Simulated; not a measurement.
The numbers below are computed, except where a source is named.
The rhodium ion Rh4+, 41 electrons, occupied as [Ar] 3d10 4s2 4p5 4d5 4f1 (not the ground configuration). Code: a radial shooting solver on a logarithmic mesh with Libxc functionals. Model: scalar-relativistic Kohn-Sham, LDA (Slater exchange, Perdew-Wang correlation), spin-polarised, spherical densities, point nucleus; open shells are filled with parallel spins first (spin-orbit coupling, left out, can overturn this in heavy ions).

Normalised radial functions P(r) = r R(r), r in bohr:

```
   r/bohr * 4p up, o 4f down (the largest magnitude, 1.1, reaches the edge; | marks zero, & curves that meet)
 0.001487                             &
 0.001983                             &
 0.002645                             &
 0.003528                             &
 0.004705                             &
 0.006275                             &
  0.00837                             o*
  0.01116                             o*
  0.01489                             o *
  0.01986                             o  *
  0.02649                             o   *
  0.03533                             o     *
  0.04712                             o       *
  0.06284                             o         *
  0.08382                             o        *
   0.1127                             o     *
   0.1503                            *o
   0.2005                    *        |o
   0.2674              *              |o
   0.3566                 *           | o
   0.4756                             *  o
   0.6344                             |    o           *
   0.8461                             |      o                   *
    1.128                             |         o              *
    1.505                             |           o  *
    2.007                             |     *       o
    2.677                             |*            o
    3.571                             *           o
    4.763                             *      o
    6.353                             *  o
    8.473                             *o
```

4p up: eigenvalue -111.22 eV, 2 radial nodes at r = 0.147, 0.472 bohr, <r> = 1.04 bohr, 90 % of the charge inside 1.52 bohr. 4f down (empty): eigenvalue -19.159 eV, 0 radial nodes, <r> = 2.80 bohr, 90 % of the charge inside 4.43 bohr.

The run behind this took 0.26 s of wall time on one thread (processor not recorded).
